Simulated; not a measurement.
The input (input.yaml):

```yaml
crystal:
  periodic: [false, false, false]
  atoms:
    - { symbol: B, position_ang: [0.080703, -0.322067, 0.21171] }
    - { symbol: "N", position_ang: [0.067739, -0.151691, 1.612332] }
    - { symbol: H, position_ang: [-0.742864, -0.356296, 2.187392] }
    - { symbol: H, position_ang: [0.913678, 0.005914, 2.15315] }
    - { symbol: C, position_ang: [1.382596, -0.106561, -0.629163] }
    - { symbol: H, position_ang: [1.58695, -0.990247, -1.25761] }
    - { symbol: H, position_ang: [1.228913, 0.727487, -1.336782] }
    - { symbol: H, position_ang: [2.283634, 0.114303, -0.034206] }
    - { symbol: H, position_ang: [-0.975523, -0.609834, -0.306201] }
    - { symbol: Cl, position_ang: [-0.473546, 3.054636, 0.960176] }
    - { symbol: H, position_ang: [-0.298178, 1.796555, 1.274505] }
basis:
  gaussian: { orbitals: def2-SVP }
hamiltonian:
  xc: r2scan
  dispersion: d4
neb:
  order_check: false
  images: 5
  f_tol: 0.05
  max_iterations: 60
  spring: 0.5
  final_atoms:
    - { symbol: B, position_ang: [-0.00963053, 0.60240202, 0.09454104] }
    - { symbol: "N", position_ang: [-0.02929257, 0.13819023, 1.67106663] }
    - { symbol: H, position_ang: [-0.08387041, -0.87918999, 1.76924085] }
    - { symbol: H, position_ang: [0.81912656, 0.46584593, 2.1430437] }
    - { symbol: C, position_ang: [1.31052021, 0.00596668, -0.57795739] }
    - { symbol: H, position_ang: [1.32369533, -1.10004902, -0.58623845] }
    - { symbol: H, position_ang: [1.37291989, 0.32509657, -1.63071993] }
    - { symbol: H, position_ang: [2.23968988, 0.35359542, -0.08973346] }
    - { symbol: H, position_ang: [-1.0748332, 0.2145238, -0.35866412] }
    - { symbol: Cl, position_ang: [0.01426788, 2.47777083, 0.24818684] }
    - { symbol: H, position_ang: [-0.82849104, 0.55804653, 2.15253731] }
  initial_path:
    images:
      - { positions_ang: [[0.080703, -0.322067, 0.21171], [0.067739, -0.151691, 1.612332], [-0.742864, -0.356296, 2.187392], [0.913678, 0.005914, 2.15315], [1.382596, -0.106561, -0.629163], [1.58695, -0.990247, -1.25761], [1.228913, 0.727487, -1.336782], [2.283634, 0.114303, -0.034206], [-0.975523, -0.609834, -0.306201], [-0.473546, 3.054636, 0.960176], [-0.298178, 1.796555, 1.274505]] }
      - { positions_ang: [[0.05351053, -0.21399574, 0.14097893], [0.04276515, -0.09808043, 1.70805249], [-0.7912852, -0.32187505, 2.2674414], [0.89919974, 0.09568148, 2.24591123], [1.38417321, -0.07507972, -0.68471918], [1.62760685, -1.0140294, -1.15877424], [1.23868671, 0.64945124, -1.48303231], [2.24220107, 0.25015291, -0.0906129], [-0.99346827, -0.40376438, -0.40377671], [-0.4012645, 2.71598388, 0.8642104], [-0.24802329, 1.5777542, 1.42962388]] }
      - { positions_ang: [[0.02631806, -0.10592448, 0.07024787], [0.0177913, -0.04446986, 1.80377297], [-0.8397064, -0.2874541, 2.34749081], [0.88472149, 0.18544897, 2.33867245], [1.38575042, -0.04359843, -0.74027536], [1.66826369, -1.0378118, -1.05993848], [1.24846041, 0.57141548, -1.62928261], [2.20076813, 0.38600282, -0.14701979], [-1.01141353, -0.19769476, -0.50135241], [-0.328983, 2.37733177, 0.7682448], [-0.19786859, 1.3589534, 1.58474277]] }
      - { positions_ang: [[-0.00087441, 0.00214679, -0.0004832], [-0.00718254, 0.00914071, 1.89949346], [-0.88812759, -0.25303314, 2.42754021], [0.87024323, 0.27521645, 2.43143368], [1.38732764, -0.01211715, -0.79583154], [1.70892054, -1.0615942, -0.96110272], [1.25823412, 0.49337972, -1.77553292], [2.1593352, 0.52185272, -0.20342669], [-1.0293588, 0.00837486, -0.59892812], [-0.2567015, 2.03867965, 0.67227919], [-0.14771388, 1.1401526, 1.73986165]] }
      - { positions_ang: [[-0.00379312, 0.20223186, 0.03119155], [-0.01455255, 0.05215722, 1.82335118], [-0.62004187, -0.46175209, 2.20810709], [0.85320434, 0.33875961, 2.33530369], [1.36172516, -0.00608921, -0.72320682], [1.58051214, -1.07441247, -0.83614796], [1.29646271, 0.43728534, -1.72726192], [2.18612009, 0.46576695, -0.16552895], [-1.04451693, 0.07709117, -0.51884012], [-0.16637837, 2.18504338, 0.53091507], [-0.3746396, 0.94611724, 1.8774202]] }
      - { positions_ang: [[-0.00671182, 0.40231694, 0.06286629], [-0.02192256, 0.09517372, 1.7472089], [-0.35195614, -0.67047104, 1.98867397], [0.83616545, 0.40230277, 2.2391737], [1.33612268, -6.126e-05, -0.65058211], [1.45210373, -1.08723074, -0.71119321], [1.3346913, 0.38119096, -1.67899093], [2.21290499, 0.40968119, -0.1276312], [-1.05967506, 0.14580748, -0.43875212], [-0.07605524, 2.33140711, 0.38955096], [-0.60156532, 0.75208189, 2.01497876]] }
      - { positions_ang: [[-0.00963053, 0.60240202, 0.09454104], [-0.02929257, 0.13819023, 1.67106663], [-0.08387041, -0.87918999, 1.76924085], [0.81912656, 0.46584593, 2.1430437], [1.31052021, 0.00596668, -0.57795739], [1.32369533, -1.10004902, -0.58623845], [1.37291989, 0.32509657, -1.63071993], [2.23968988, 0.35359542, -0.08973346], [-1.0748332, 0.2145238, -0.35866412], [0.01426788, 2.47777083, 0.24818684], [-0.82849104, 0.55804653, 2.15253731]] }
```

Launched with:

```bash
$ dft run input.yaml --threads 4 --pin off --max-ram 5120MiB --backend cpu --events-out ev --progress --plain --runs-dir out
```

Hardware: 4 threads of Arm Neoverse V1, with other jobs on the host.

**Question.** Roughly how long does this run take, and how much memory?

**Answer.** 110 s, with a peak of 0.16 GiB, for 14 band iterations.
